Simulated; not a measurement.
The numbers below are computed, except where a source is named.
Correlation energies from several functionals, in hartree. Species: Be+ [He] 2s1; Te40+ [Ne] 3s2; Tl3+ [Xe] 4f14 5d10; P [Ne] 3s2 3p3; Ar17+ 1s1. Level of theory: non-relativistic Kohn-Sham, exchange-only LDA, spin-polarised, spherical densities, point nucleus (a radial shooting solver on a logarithmic mesh with Libxc functionals). Every spin shell is full or empty, so the densities are truly spherical. Functionals are evaluated on that one density, not self-consistently.

\begin{tabular}{lrrrrr}
functional & Be+ & Te40+ & Tl3+ & P & Ar17+ \\ \hline
PW92 & -0.17198 & -1.5041 & -8.3050 & -1.1107 & -0.058091 \\
VWN5 & -0.17281 & -1.5091 & -8.3390 & -1.1164 & -0.058007 \\
PZ & -0.17119 & -1.5089 & -8.3118 & -1.1059 & -0.058727 \\
Chachiyo & -0.16857 & -1.4942 & -8.2162 & -1.0882 & -0.057738 \\
PBEsol & -0.068421 & -0.61095 & -5.4675 & -0.61401 & -0.0086934 \\
LYP & -0.061320 & -0.60786 & -4.3060 & -0.56655 & 0 \\
P86 & -0.054499 & -0.84820 & -5.4852 & -0.59350 & -0.021283 \\
PW91 & -0.061615 & -0.62337 & -5.2472 & -0.57391 & -0.010089 \\
TPSS & -0.051781 & -0.51012 & -4.8882 & -0.52743 & 0 \\
revTPSS & -0.054699 & -0.51684 & -4.9259 & -0.54245 & 0 \\
B95 & -0.061665 & -0.82510 & -6.0820 & -0.59862 & 0 \\
Tao-Mo & -0.036812 & -0.46774 & -4.7833 & -0.47603 & 0 \\
\end{tabular}

Cost: 5 timed runs behind this took 0.04 to 0.28 s of wall time each (median 0.1 s), on one thread (processor not recorded).
